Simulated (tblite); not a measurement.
Species: C₂H₁₁NSi₃.
SMILES with atom numbers: `[SiH3:1][NH:2][SiH:3]1[CH2:4][SiH2:5][CH2:6]1` (hydrogens: H7, H8, H9 on Si1; H10 on N2; H11 on Si3; H12, H13 on C4; H14, H15 on Si5; H16, H17 on C6)

Structure optimised with GFN2-xTB, isolated species.

List the bond lengths, angles and torsions at this level.

```csv
bond,length (Å),order
Si1–N2,1.729,single
N2–Si3,1.735,single
"Si3–C4, Si3–C6",1.917,single
"C4–Si5, Si5–C6",1.915,single
"Si1–H7, Si1–H8, Si1–H9",1.465,single
N2–H10,1.004,single
Si3–H11,1.467,single
"C4–H12, C6–H17",1.086,single
"C4–H13, C6–H16",1.087,single
Si5–H14,1.466,single
Si5–H15,1.468,single
```

Bonds in one row agree within 0.01 Å and their mean is given. Orders are formal, as drawn. A selection of angles:
```csv
angle,degrees
N2–Si1–H7,110.7
N2–Si1–H8,109.3
N2–Si1–H9,105.6
H7–Si1–H8,109.5
H8–Si1–H9,111.6
Si1–N2–Si3,128.4
Si1–N2–H10,116.0
Si3–N2–H10,115.5
N2–Si3–C4,112.9
N2–Si3–H11,105.8
C4–Si3–C6,88.0
C4–Si3–H11,118.3
Si3–C4–Si5,91.8
Si3–C4–H12,114.8
Si3–C4–H13,114.3
Si5–C4–H12,115.0
Si5–C4–H13,114.0
H12–C4–H13,106.8
C4–Si5–C6,88.1
C4–Si5–H14,114.4
C4–Si5–H15,114.8
H14–Si5–H15,109.3
```

Torsions: Si1–N2–Si3–C4 -38° (synclinal); N2–Si3–C4–Si5 110° (anticlinal); Si3–C4–Si5–C6 5° (synperiplanar); C4–Si5–C6–Si3 -5° (synperiplanar); N2–Si3–C6–Si5 -110° (anticlinal). The mirror-image conformer, all signs reversed, is as good.

All 4 C–Si bonds measure 1.915 to 1.919 Å. Si3 (SiH silicon) has angles from 88.0° to 118.3°. N2 (nitrogen bridging silicon atoms) is planar (angles 128.4°, 116.0° and 115.5°, sum 360.0°, 0.00 Å off the plane of its three neighbours). Si5 (SiH2 silicon) has angles from 88.1° to 114.8°. Si1 (SiH3 silicon) is distorted tetrahedral (angles from 105.6° to 111.6°). Of the pairs four or more bonds apart, Si1···H12 is among the closest relative to their van der Waals radii: 3.35 Å, 102 % of the sum of Bondi's values. The 4-membered ring Si3–C4–Si5–C6 has internal angles of 88.0° to 91.8°; it is slightly puckered (a soft mode that the optimisation may not have finished), 0.04 Å rms from its mean plane, widest ring torsion 5°.

Point group: C1 (no symmetry element, even within 0.4 Å). GFN2-xTB frequencies show an imaginary mode (61i cm⁻¹), so the point is no minimum at that level.

These are computed values.

Wall times with 17 atoms in the input: GFN2-xTB harmonic vibrations run, 2.4 s; GFN2-xTB geometry optimisation, 2.6 s. They ran on one thread of Intel Xeon at 2.5 GHz. This isn't a like-for-like benchmark. The hosts were shared with other jobs, which can slow a run.
